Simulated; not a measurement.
Question: These are the eigenvalues of the occupied orbitals of an atom or ion with whole-number occupations (eV). Calculated with a radial shooting solver on a logarithmic mesh with Libxc functionals: Dirac Kohn-Sham, PBE, spin-unpolarised, spherical densities, point nucleus.

| orbital | eigenvalue |
|---|---|
| 1s1/2 | -161842.1 |
| 2s1/2 | -31908.34 |
| 2p1/2 | -30859.88 |
| 2p3/2 | -23266.32 |
| 3s1/2 | -8399.806 |
| 3p1/2 | -7930.729 |
| 3p3/2 | -6121.163 |
| 3d3/2 | -5433.672 |
| 3d5/2 | -5101.881 |
| 4s1/2 | -2322.359 |
| 4p1/2 | -2104.644 |
| 4p3/2 | -1602.750 |
| 4d3/2 | -1275.170 |
| 4d5/2 | -1189.300 |
| 4f5/2 | -757.8936 |
| 4f7/2 | -733.3732 |
| 5s1/2 | -577.0333 |
| 5p1/2 | -485.0841 |
| 5p3/2 | -349.4829 |
| 5d3/2 | -218.9457 |
| 5d5/2 | -199.2674 |
| 6s1/2 | -110.7799 |
| 6p1/2 | -81.7453 |
| 6p3/2 | -58.6916 |
| 5f5/2 | -51.9504 |
| 5f7/2 | -48.6093 |
| 6d3/2 | -28.2779 |
| 6d5/2 | -26.6281 |

Which element is it, and in what charge state? The configuration may be excited. Open shells, if any, are shared by 2j + 1.

Answer: Z = 105, dubnium, charge +3: Db3+ in [Rn] 5f14 6d2. The list shows which subshells hold electrons but not how many an open one holds; the 1s level, -5947.6 hartree, gives Z - s = 109.1 by -(Z - s)^2/2, which with screening and relativity narrows Z to a few neighbours, and the depths of the outer levels then fix element, charge and occupations together.

Run time: the run behind this took 0.26 s of wall time on one thread (processor not recorded).
